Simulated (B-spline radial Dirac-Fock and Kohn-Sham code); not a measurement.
## Subshell cross sections of No⁷⁺, photon energy 9980 eV

System: the No⁷⁺ ion, configuration [Rn] 5f9.

Input of the calculation (task.json; shells as n, l, electrons):

```json
{"items": [{
  "Z": 102,
  "q": 7,
  "cfg": [[1, 0, 2], [2, 0, 2], [2, 1, 6], [3, 0, 2], [3, 1, 6], [3, 2, 10], [4, 0, 2], [4, 1, 6], [4, 2, 10], [4, 3, 14], [5, 0, 2], [5, 1, 6], [5, 2, 10], [5, 3, 9], [6, 0, 2], [6, 1, 6]],
  "A": 259,
  "rrms": 5.8989,
  "do": ["binding", "quiet", "photo"],
  "hv": [40.7, 45.3, 80, 123.0, 300, 800, 2670.0, 5220.0, 5414.7, 6000, 9980.0, 15000, 17479.3, 30000, 38500.0, 65800.0]
}]}
```

Command: `python xray_run.py task.json out`

Method: the independent-particle Dirac-Slater model, thresholds from Dirac-Fock. Computed with a radial atomic solver. The asymmetry parameter β is from the dipole term alone. Kinetic energies are from the vacuum level. Open shells are spread statistically over j, without multiplet splitting.

```
subshell  electrons  binding (eV)  kinetic (eV)  σ (kb)     β
      3s          2        7813.3        2166.7    5.50  1.58
   3p1/2          2        7367.7        2612.3    8.41  1.42
   3p3/2          4        5841.1        4138.9    19.2  1.51
   3d3/2          4        5159.4        4820.6    18.6  1.26
   3d5/2          6        4873.9        5106.1    23.4  1.26
      4s          2        2231.6        7748.4    1.91  1.67
   4p1/2          2        2023.5        7956.5    2.60  1.68
   4p3/2          4        1601.7        8378.3    5.21  1.72
   4d3/2          4        1276.8        8703.2    4.06  1.44
   4d5/2          6        1202.8        8777.2    5.10  1.30
   4f5/2          6         773.3        9206.7    1.04  0.93
   4f7/2          8         753.2        9226.8    1.23  0.88
      5s          2         619.8        9360.2   0.571  1.69
   5p1/2          2         530.8        9449.2   0.723  1.71
   5p3/2          4         420.4        9559.6    1.38  1.75
   5d3/2          4         287.5        9692.5   0.914  1.46
   5d5/2          6         270.7        9709.3    1.14  1.30
   5f5/2       3.86         122.4        9857.6   0.112  0.92
   5f7/2       5.14         119.5        9860.5   0.132  0.86
      6s          2         176.9        9803.1   0.138  1.69
   6p1/2          2         144.3        9835.7   0.158  1.71
   6p3/2          4         120.5        9859.5   0.286  1.76
```

Branching ratios of the spin-orbit partners (statistical value in brackets): 3p 2.29 (2.00), 3d 1.26 (1.50), 4p 2.00 (2.00), 4d 1.26 (1.50), 4f 1.19 (1.33), 5p 1.90 (2.00), 5d 1.24 (1.50), 5f 1.17 (1.33), 6p 1.82 (2.00).
